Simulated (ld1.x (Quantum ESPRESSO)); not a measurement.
Pseudopotential generation for oxygen: PAW, PBEsol, scalar-relativistic.

ld1.x (Quantum ESPRESSO) 7.5 input, shortened:

```
&input
   title='O', zed=8., rel=1, dft='PBESOL', iswitch=3,
   config='[He] 2s2 2p3'
 /
 &inputp
   pseudotype=3, lpaw=.true., tm=.true., lloc=-1, rcloc=0.90,
   nlcc=.true., new_core_ps=.true., rcore=0.55,
   which_augfun='BESSEL', rmatch_augfun=0.65
 /
4
2S  1  0   2.00   0.00  0.65  1.08  0.0
2S  1  0   0.00  -2.60  0.65  1.08  0.0
2P  2  1   3.00   0.00  1.40  1.70  0.0
2P  2  1   0.00  -1.45  1.40  1.70  0.0
 &test
   configts(1)='2s2 2p3'
 /
```

All-electron outer shells of the reference configuration (PBEsol, scalar-relativistic, ld1.x):

```json
{"shell": "2s", "level (eV)": "-39.48", "outermost node (bohr)": "0.28", "outermost maximum (bohr)": "0.86"}
{"shell": "2p", "level (eV)": "-24.36", "outermost node (bohr)": "–", "outermost maximum (bohr)": "0.79"}
```

Results:

* Cutoffs needed: 30 Ry and 45 Ry (the cutoffs (Ry, on a coarse ladder) from which the occupation-weighted sum of valence levels, in a spherical-Bessel basis at the reference potential, stays within 10 and 1 mRy of its value at 400 Ry)
* Ghost test: no extra level below or beside the all-electron valence levels (s, p, d, f tested) (spherical-Bessel basis up to 400 Ry, 20 bohr box)
* Configuration tests: test run stopped at test 5 of 7 (negative rho)
* Lowest eigenvalue of the overlap operator: 0.56 (s channel)

Generation and tests took about 1.9 s on one core of a shared server CPU.
